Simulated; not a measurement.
Reaction (formal exchange of groups at the Si–C bond): `C=[C]([SiH3])[InH2]` + `BC(=C)C` → `BC(=C)C[SiH3]` + `C=[CH][InH2]`

Isolated molecules relaxed with PBE0-D4/def2-TZVP; ΔE leaves out vibrations. CCSD(T)/CBS adds triple-zeta CCSD(T) − MP2 to the extrapolated MP2 energy (def2 sets, frozen cores). Functionals use def2-TZVPP. B3LYP here is the variant with VWN-RPA as its local correlation; programs differ in this. HSE06 is defined as in plane-wave codes. def2 core potentials past Kr. For In outer-core shells are correlated without core-valence functions, which leaves a few kJ/mol of doubt a bond. Each species was taken in one conformer, which may not be the lowest.

`C=[C]([SiH3])[InH2]`:

```xyz
11

C     0.923   -0.839    1.017
C     0.129   -0.148    0.190
Si    0.823    0.683   -1.316
In   -1.960   -0.061    0.702
H     0.556   -1.341    1.912
H     1.996   -0.943    0.844
H     0.559    2.148   -1.265
H     0.162    0.162   -2.545
H     2.293    0.459   -1.425
H    -2.375   -0.903    2.153
H    -3.105    0.784   -0.267
```

`BC(=C)C`:

```xyz
11

B     1.202    0.040    1.007
C     0.109   -0.051   -0.076
C     0.467   -0.542   -1.272
C    -1.300    0.388    0.196
H     0.961    0.458    2.104
H     2.315   -0.316    0.748
H    -0.238   -0.647   -2.095
H     1.488   -0.856   -1.462
H    -1.722   -0.163    1.041
H    -1.329    1.445    0.475
H    -1.954    0.244   -0.668
```

`BC(=C)C[SiH3]`:

```xyz
14

B     0.409   -0.346   -1.848
C    -0.378    0.278   -0.678
C    -1.718    0.295   -0.778
C     0.325    0.833    0.525
Si    0.801   -0.558    1.704
H    -0.191   -0.814   -2.772
H     1.607   -0.356   -1.858
H    -2.358    0.736   -0.016
H    -2.214   -0.137   -1.640
H     1.245    1.349    0.234
H    -0.298    1.548    1.072
H    -0.431   -1.186    2.253
H     1.626   -0.044    2.830
H     1.574   -1.597    0.972
```

`C=[CH][InH2]`:

Z-matrix (Å, degrees):
```
C
C 1 1.332
H 1 1.089 2 122.4
H 1 1.088 2 122.2 3 -180.0
In 2 2.135 1 121.1 3 180.0
H 2 1.089 1 117.6 3 0.0
H 5 1.724 2 122.0 1 -179.9
H 5 1.728 2 115.9 1 0.1
```

**Question.** Is it downhill or uphill in electronic energy at CCSD(T)/CBS, and by how much? (An estimate is asked.)

**Answer.** The calculation gave: Uphill: ΔE = +0.13 eV.

**Question.** What do these levels give: B3LYP-D4, HSE06-D4, PBE-QIDH, LC-ωPBE, MP2/def2-QZVPP, MP2/CBS(def2)? (Best estimate.)

**Answer.** Computed: B3LYP-D4 0.12, HSE06-D4 0.11, PBE-QIDH 0.12, LC-ωPBE 0.09, MP2/def2-QZVPP 0.14, MP2/CBS(def2) 0.14 eV.

Largest T1 diagnostic among the species: 0.014.

Leaving LDA and LC-ωPBE aside and taking each functional with its dispersion term where it has one, the values, not all of them listed here, spread over 0.04 eV, from ωB97M-V to BHLYP-D4.

Wall times of runs on species here (8 to 14 atoms): BHLYP-D4/def2-TZVPP single point (4 runs), 1.8 to 2.8 s each; LC-wPBE/def2-TZVPP single point (4 runs), 1.6 to 2.5 s each; B97M-V/def2-TZVPP single point (4 runs), 4.7 to 10 s each; wB97M-V/def2-TZVPP single point (4 runs), 5.5 to 10 s each; PBE0-D4/def2-TZVP relaxation (4 runs), 12 to 34 s each; PBE0-D4/def2-TZVP vibrational analysis (4 runs), 51 s to 3.2 min each. They ran on 2 to 4 threads of Arm Neoverse V2 or Intel Xeon 6975P-C. The hosts were shared with other jobs. The program was a development build.
